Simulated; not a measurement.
All-electron atom: the bismuth ion Bi3+ in [Hg].

Calculated with a radial shooting solver on a logarithmic mesh with Libxc functionals: scalar-relativistic Kohn-Sham, LDA (Slater exchange, Perdew-Wang correlation), spin-polarised, spherical densities, finite nucleus; Fermi nuclear charge, rms radius 5.5211 fm.

Energy parts (eV):
total: -585346.65
kinetic: 663241.71
electron-nucleus: -1460696.97
Hartree: 222510.68
exchange-correlation: -10402.07

Orbitals (lengths in bohr, moments of r in powers of bohr):
[
 {"orbital": "1s", "occ.": "2", "eigenvalue (eV)": "-90575.20", "<1/r>": "103.1"},
 {"orbital": "2s", "occ.": "2", "eigenvalue (eV)": "-16300.15", "<1/r>": "24.24"},
 {"orbital": "2p", "occ.": "6", "eigenvalue (eV)": "-13959.80", "<1/r>": "21.22"},
 {"orbital": "3s", "occ.": "2", "eigenvalue (eV)": "-3955.895", "<1/r>": "8.980"},
 {"orbital": "3p", "occ.": "6", "eigenvalue (eV)": "-3286.910", "<1/r>": "8.106"},
 {"orbital": "3d", "occ.": "10", "eigenvalue (eV)": "-2612.078", "<1/r>": "7.602"},
 {"orbital": "4s", "occ.": "2", "eigenvalue (eV)": "-928.9096", "<1/r>": "3.877"},
 {"orbital": "4p", "occ.": "6", "eigenvalue (eV)": "-709.5320", "<1/r>": "3.479"},
 {"orbital": "4d", "occ.": "10", "eigenvalue (eV)": "-458.1896", "<1/r>": "3.131"},
 {"orbital": "5s", "occ.": "2", "eigenvalue (eV)": "-186.0396", "<1/r>": "1.649"},
 {"orbital": "4f", "occ.": "14", "eigenvalue (eV)": "-181.2245", "<1/r>": "2.746"},
 {"orbital": "5p", "occ.": "6", "eigenvalue (eV)": "-124.0832", "<1/r>": "1.414"},
 {"orbital": "5d", "occ.": "10", "eigenvalue (eV)": "-55.0478", "<1/r>": "1.074"},
 {"orbital": "6s", "occ.": "2", "eigenvalue (eV)": "-40.4572", "<1/r>": "0.6382"}
]

The highest occupied level is 6s at -40.457 eV. Summed over all electrons, <r^2> = 41.08 bohr^2, which gives a Langevin (diamagnetic) susceptibility term of -32.5 x 10^-6 cm^3/mol. For comparison, the ionisation energy in NIST's Atomic Spectra Database is 45.4 eV (measured). In exact Kohn-Sham theory the highest level is minus the ionisation energy, but local and semilocal functionals leave it too shallow, through self-interaction and a potential that decays too fast; potentials with the right tail come closer.

Beside tabulated values, note that scalar-relativistic runs lack spin-orbit coupling.

Timing: the run behind this took 0.24 s (wall time) on one thread (processor not recorded).
